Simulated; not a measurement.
The same path of F4Hf + H3P (9 atoms, charge 0, multiplicity 1) was run twice with different band settings. Lost on the way: P6–H9. Made: Hf1–P6, F2–H9.

Theory: RKS r2SCAN-D4/def2-SVP.

Relaxed end points:

```xyz
9
Properties=species:S:1:pos:R:3
Hf 0.118 -0.174 0.025
F 0.399 0.426 1.820
F 1.828 -0.200 -0.809
F -0.960 1.039 -0.988
F -0.543 -1.969 -0.048
P -3.303 -0.110 1.694
H -3.014 0.660 0.525
H -2.694 -1.297 1.177
H -2.120 0.313 2.376
```

```xyz
9
Properties=species:S:1:pos:R:3
Hf -0.418 -0.206 -0.097
F -0.112 1.206 1.775
F 1.132 -1.052 0.632
F -0.301 1.466 -1.013
F -0.936 -1.397 -1.489
P -2.532 -0.353 1.523
H -3.573 -0.210 0.562
H -2.598 -1.768 1.673
H -0.952 1.001 2.205
```

Common settings: movable images 7; climbing image yes; spring 5.0 eV/Å²; optimiser quadratic models (default); start path through a guess of the saddle point; iteration limit 60; end points relaxed.

| run | force threshold |
| --- | --- |
| 1 | 0.03 eV/Å |
| 2 | 0.5 eV/Å |

Question: What does each run give, and how far can it be trusted?

Answer: Run 1: converged after 26 iterations, highest image 1.457 eV above the first end. A vibrational analysis at the climbing image gives one clearly imaginary mode, 329i cm⁻¹: a first-order saddle point.
Run 2: converged after 20 iterations, highest image 1.462 eV above the first end. The threshold of 0.5 eV/Å is loose, so the images may lie well off the minimum-energy path. The order of the stationary point at the top wasn't checked.
The orbitals stay closed-shell, which can raise the energy where a bond breaks towards radicals; this wasn't checked here.

Wall-clock times: r2SCAN-D4/def2-SVP relaxation (2 runs, 9 atoms), 44 to 58 s each; r2SCAN-D4/def2-SVP vibrational analysis, 2.4 min; r2SCAN-D4/def2-SVP path search (2 runs, 9 atoms), 10 to 12 min each. They ran on 4 threads of AMD EPYC 7R43 (Zen 3). Launch command: `dft run input.yaml --threads 4 --pin off --max-ram 5120MiB --backend cpu --events-out ev --progress --plain --runs-dir out`. The times give a sense of scale, and aren't a controlled comparison. The hosts were shared, and the program was a development build.
